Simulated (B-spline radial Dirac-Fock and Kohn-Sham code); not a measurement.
## Run log: Es

ΔSCF core binding energies without Breit or QED terms, calculated with a radial atomic solver. Keys: rel is the Hamiltonian (dirac, or spin-free x2c and nr, where L3 and M5 stand for the whole 2p and 3d shells), method is hf or an exchange,correlation pair (spin-unpolarised, also for the hole states), nuc the nuclear model, radius_factor scales its radius, rmax is the box in bohr, h the logarithmic mesh step, order the B-spline order, points the quadrature points per cell, c_factor scales the speed of light, and damp, ndamp, maxit and tol steer the iteration. The run stops when the commutator error falls below 10·tol·max(1, Z/10), or the numerical noise floor, and the energy has settled to about 1e-8 Ha; the virial ratio is −V/T.

Input (task.json):

```json
{"items": [{"Z": 99, "q": 0, "cfg": [[1, 0, 2], [2, 0, 2], [2, 1, 6], [3, 0, 2], [3, 1, 6], [3, 2, 10], [4, 0, 2], [4, 1, 6], [4, 2, 10], [4, 3, 14], [5, 0, 2], [5, 1, 6], [5, 2, 10], [5, 3, 11], [6, 0, 2], [6, 1, 6], [7, 0, 2]], "A": 252, "rrms": 5.8505, "do": "settings", "holes": ["K", "L3", "M5"],
  "settings": [{"rel": "dirac", "method": "hf", "nuc": "fermi", "radius_factor": 1.0, "rmax": 80.0, "h": 0.3, "order": 8, "points": 10, "c_factor": 1.0, "maxit": 60, "damp": 0.5, "ndamp": 3, "tol": 1e-08}]}]}
```

Command: `python xray2_run.py task.json out`

Ground-state iterations:

```
iter   energy (Ha)        error
   1   -33949.96739297  4.86e+00
   2   -33952.21454917  2.93e-01
   3   -33952.74141259  9.77e-02
   4   -33952.76534140  4.34e-02
   5   -33952.76716911  9.60e-03
   6   -33952.76744593  3.41e-03
   7   -33952.76762065  1.25e-03
   8   -33952.76765727  1.29e-04
   9   -33952.76765844  2.87e-05
  10   -33952.76765851  1.04e-05
  11   -33952.76765851  3.66e-07
```

The ground state converged in 11 iterations, with total energy -33952.76766 Ha, virial ratio 1.78305 and highest orbital energy -5.48 eV. ΔSCF binding energies: K (1s) 139352.9 eV, L3 (2p3/2) 20461.9 eV, M5 (3d5/2) 4382.7 eV.
